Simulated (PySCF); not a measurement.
## A survey of ¹⁵N NMR shifts

One computed conformer, no solvent model, averaged over atoms made equivalent by symmetry, fast rotation or ring inversion, no relativistic terms. Structure optimised with GFN2-xTB; shielding tensors at PBE0/pcSseg-1 (GIAO); PySCF.

Shieldings were converted by a linear fit to measured shifts: ¹⁵N (scatter 6.3 ppm rms vs CH3NO2, solution or neat liquid). A few per cent of atoms miss by over 2 rms, more outside the fitted compound classes.

Q: Give the ¹⁵N shifts of `Cc1cn(C(C)C)nn1`, `COc1ccc(OC)nc1`, `CC(C)Cn1ccnn1`, `CC(C)(C)n1cnnc1`.

A: 
```tsv
compound	environment	δ (ppm)
[CH3:1][c:2]1[cH:3][n:4]([CH:5]([CH3:6])[CH3:7])[n:8][n:9]1	N8: pyridine-type nitrogen of an azole	-26.4
[CH3:1][c:2]1[cH:3][n:4]([CH:5]([CH3:6])[CH3:7])[n:8][n:9]1	N9: pyridine-type nitrogen of an azole	-41.9
[CH3:1][c:2]1[cH:3][n:4]([CH:5]([CH3:6])[CH3:7])[n:8][n:9]1	N4: pyrrole-type ring nitrogen	-131.0
COc1ccc(OC)nc1	pyridine-type ring nitrogen	-115.8
[CH3:1][CH:2]([CH3:3])[CH2:4][n:5]1[cH:6][cH:7][n:8][n:9]1	N9: pyridine-type nitrogen of an azole	-23.4
[CH3:1][CH:2]([CH3:3])[CH2:4][n:5]1[cH:6][cH:7][n:8][n:9]1	N8: pyridine-type nitrogen of an azole	-38.3
[CH3:1][CH:2]([CH3:3])[CH2:4][n:5]1[cH:6][cH:7][n:8][n:9]1	N5: pyrrole-type ring nitrogen	-143.5
[CH3:1][C:2]([CH3:3])([CH3:4])[n:5]1[cH:6][n:7][n:8][cH:9]1	N7/8: pyridine-type nitrogen of an azole (×2)	-55.3
[CH3:1][C:2]([CH3:3])([CH3:4])[n:5]1[cH:6][n:7][n:8][cH:9]1	N5: pyrrole-type ring nitrogen	-189.4
```

Q: Order these by ¹⁵N shift, lowest first.
A. N#CC#CF
B. CN(C)C(=O)[C@H]1C=CC1=O
C. N#CSc1cccs1

A: B (-287.5 ppm, amide-type nitrogen), A (-113.1 ppm, nitrile nitrogen), C (-71.9 ppm, nitrile nitrogen).

Run times: 7 timed runs behind this (PBE0/pcSseg-1 NMR shielding; inputs of 5 to 20 atoms) needed 3.1 s to 1.9 min of wall time each (median 92 s), on one thread of Intel Xeon Platinum 8488C (where recorded). Some hosts were shared with other jobs, which can slow a run.
